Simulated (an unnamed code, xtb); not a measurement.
PBE against PBE0 for [GaHF3]−, multiplicity 1. Each level is taken at its own relaxed geometries (xtb for GFN2-xTB; the unnamed code for the rest; where no basis is named, def2-TZVPD; DFT functionals carry a dispersion term only where D3 is named).

The structure compared is the lowest at PBE0 among those that both levels reach and that pass the checks made (modes over 15 cm⁻¹, clear bonding, no singlet with degenerate open orbitals and, where defined, T1 under 0.022 for singlets or 0.03 for open shells and <S²> within 0.1 of the pure value). Its geometry at PBE0:

```xyz
5

Ga     0.0000    -0.0743     0.0624
F      1.4487    -0.0845    -1.0213
F      0.0000     1.5296     0.8997
F     -1.4487    -0.0845    -1.0213
H      0.0000    -1.2861     1.0806
```
Charge -1, spin multiplicity 1.

| quantity | GFN2-xTB | PBE | PBE0 | PBE − PBE0 |
|---|---|---|---|---|
| C2v saddle (square planar, trans F/F, F/H; mode on H atoms) above the C3v minimum (kcal/mol) | - | 30.9 | 34.1 | -3.2 |
| mean F–Ga bond (Å) | 1.790 | 1.834 | 1.809 | +0.025 |
| mean Ga–H bond (Å) | 1.509 | 1.590 | 1.583 | +0.007 |
| highest mode (cm⁻¹) | 1852 | 1839 | 1897 | -58 |
| harmonic zero-point energy (kcal/mol) | 6.55 | 7.46 | 7.83 | -0.37 |

A dash: that level gave no like point that passes the checks.

Energy differences are electronic, without zero-point terms. The ab initio and DFT runs are restricted. Only some starts were tried; other isomers or loose complexes may lie lower. Modes are matched by rank, not by symmetry. 

PBE0 is itself an approximate functional, so these are differences between two approximations. Differences are taken before rounding.
Bonds are judged by distance (1.2 times the sum of covalent radii, 1.32 for bridging hydrogen, 1.5 where pieces are held stiffly; atoms across a flat four-ring of two O, N, S or halogen bridges, and doubly bridged s-block atoms, are not joined).
